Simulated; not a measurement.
All-electron atom: Fr39+ in [Kr] 4d10 4f2. Calculated with a radial shooting solver on a logarithmic mesh with Libxc functionals: scalar-relativistic Kohn-Sham, LB94 model potential, spin-polarised, spherical densities, finite nucleus; open shells are filled with parallel spins first (spin-orbit coupling, left out, can overturn this in heavy ions); Fermi nuclear charge, rms radius 5.6951 fm.

Normalised radial functions P(r) = r R(r), r in bohr:

r	4d up	4f up
0.002365	0.0005	0.0000
0.003055	0.0010	0.0000
0.003946	0.0019	0.0000
0.005097	0.0037	0.0000
0.006584	0.0072	0.0001
0.008505	0.0141	0.0002
0.01099	0.0271	0.0005
0.01419	0.0513	0.0012
0.01833	0.0949	0.0030
0.02368	0.1701	0.0073
0.03059	0.2928	0.0172
0.0392	0.4707	0.0385
0.05063	0.7153	0.0847
0.06541	0.9851	0.1764
0.08449	1.1795	0.3436
0.1091	1.1324	0.6168
0.141	0.6776	1.0029
0.1821	-0.2014	1.4425
0.2352	-1.2185	1.7845
0.3039	-1.8622	1.8451
0.3925	-1.7843	1.5375
0.5071	-1.1459	0.9764
0.655	-0.4715	0.4347
0.8461	-0.1124	0.1211
1.093	-0.0134	0.0183
1.412	-0.0007	0.0012
1.824	0.0000	0.0000

4d up: eigenvalue -2002.6 eV, 1 radial node at r = 0.173 bohr, <r> = 0.352 bohr, 90 % of the charge inside 0.515 bohr. 4f up: eigenvalue -1710.6 eV, 0 radial nodes, <r> = 0.329 bohr, 90 % of the charge inside 0.494 bohr.

The calculation behind this needed 0.3 s (wall time) on one thread (processor not recorded).
